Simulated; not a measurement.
Calculated with an electronic-structure code (gas phase, PBE0-D4/def2-TZVP geometries, no zero-point term in ΔE). CCSD(T)/CBS adds triple-zeta CCSD(T) − MP2 to the extrapolated MP2 energy (def2 sets, frozen cores). This one scheme is used for every species. DFT in def2-TZVPP. B3LYP here is the variant with VWN-RPA as its local correlation; programs differ in this. HSE06 is defined as in plane-wave codes. For As outer-core shells are correlated without core-valence functions, which leaves a few kJ/mol of doubt a bond. Scalar relativity is left out up to krypton. Each species was taken in one conformer, which may not be the lowest.

`O/C=N/[AsH2]` + NH₃ → `N[AsH2]` + `N=CO`  (ligand exchange at the As–N bond)

`O/C=N/[AsH2]`:

```xyz
8

O    -0.028    0.196   -2.215
C    -0.021    0.497   -0.913
N     0.009   -0.389   -0.018
As    0.013    0.260    1.738
H    -0.006   -0.770   -2.277
H    -0.045    1.582   -0.773
H     1.128   -0.664    2.217
H    -1.050   -0.711    2.240
```

NH₃:

Z-matrix (Å, degrees):
```
N
H 1 1.013
H 1 1.013 2 107.1
H 1 1.013 2 107.1 3 -114.5
```

`N[AsH2]`:

```xyz
6

N    -0.881   -0.301    0.221
As    0.828   -0.455   -0.478
H    -1.077    0.582    0.671
H    -1.574   -0.463   -0.497
H     1.543   -0.376    0.865
H     1.161    1.014   -0.781
```

`N=CO`:

```xyz
6

N    -0.158   -0.817    0.619
C     0.199    0.235    0.030
O    -0.354    0.629   -1.121
H     0.368   -0.958    1.474
H     0.968    0.944    0.346
H    -1.023   -0.034   -1.348
```

```json
{"level": "revPBE-D4", "ΔE (kcal/mol)": "2.8", "difference from CCSD(T)/CBS": "0.4"}
{"level": "r2SCAN-D4", "ΔE (kcal/mol)": "2.4", "difference from CCSD(T)/CBS": "0.0"}
{"level": "B97M-V", "ΔE (kcal/mol)": "2.4", "difference from CCSD(T)/CBS": "0.0"}
{"level": "PBE0-D4", "ΔE (kcal/mol)": "2.0", "difference from CCSD(T)/CBS": "-0.4"}
{"level": "CAM-B3LYP-D4", "ΔE (kcal/mol)": "1.6", "difference from CCSD(T)/CBS": "-0.8"}
{"level": "ωB97X-V", "ΔE (kcal/mol)": "1.4", "difference from CCSD(T)/CBS": "-1.0"}
{"level": "PBE", "ΔE (kcal/mol)": "2.0", "difference from CCSD(T)/CBS": "-0.4"}
{"level": "BLYP", "ΔE (kcal/mol)": "1.8", "difference from CCSD(T)/CBS": "-0.6"}
{"level": "r2SCAN", "ΔE (kcal/mol)": "2.2", "difference from CCSD(T)/CBS": "-0.2"}
{"level": "B3LYP", "ΔE (kcal/mol)": "1.4", "difference from CCSD(T)/CBS": "-1.0"}
{"level": "HSE06", "ΔE (kcal/mol)": "1.6", "difference from CCSD(T)/CBS": "-0.8"}
{"level": "BHLYP", "ΔE (kcal/mol)": "1.0", "difference from CCSD(T)/CBS": "-1.4"}
{"level": "HF/def2-SVP", "ΔE (kcal/mol)": "-0.4", "difference from CCSD(T)/CBS": "-2.8"}
{"level": "HF/def2-TZVPP", "ΔE (kcal/mol)": "0.1", "difference from CCSD(T)/CBS": "-2.3"}
{"level": "HF/CBS(def2)", "ΔE (kcal/mol)": "0.1", "difference from CCSD(T)/CBS": "-2.3"}
{"level": "MP2/CBS(def2)", "ΔE (kcal/mol)": "3.3", "difference from CCSD(T)/CBS": "0.9"}
{"level": "CCSD(T)/CBS", "ΔE (kcal/mol)": "2.4", "difference from CCSD(T)/CBS": "0"}
```

Largest T1 diagnostic among the species: 0.014.

The D4 term adds +0.8 kcal/mol with B3LYP and +0.5 kcal/mol with PBE0; it sums over pairs of atoms, weighted by their polarisabilities, and B3LYP, whose exchange is more repulsive, gets the larger term. In def2-TZVPP, CCSD(T) changes the Hartree–Fock value by +2.2 kcal/mol (the triples alone add +0.6 kcal/mol) and MP2 changes it by +3.1 kcal/mol.

CCSD(T)/CBS has its own doubt, a few kJ/mol and more with outer-core shells, so smaller differences from it don't rank the levels.

Wall times of runs on species here (4 to 8 atoms): revPBE-D4/def2-TZVPP single point (4 runs), 0.56 to 1.4 s each; CCSD(T)/def2-SVP single point (4 runs), 0.51 to 4 s each; CAM-B3LYP-D4/def2-TZVPP single point (4 runs), 0.56 to 2.7 s each; wB97X-V/def2-TZVPP single point (4 runs), 1.9 to 6.5 s each; CCSD(T)/def2-TZVPP single point (4 runs), 1.6 to 43 s each; PBE0-D4/def2-TZVP vibrational analysis (4 runs), 7.5 to 75 s each. They ran on 2 threads of various AMD EPYC, Arm Neoverse and Intel Xeon processors. The hosts were shared with other jobs. The program was a development build.
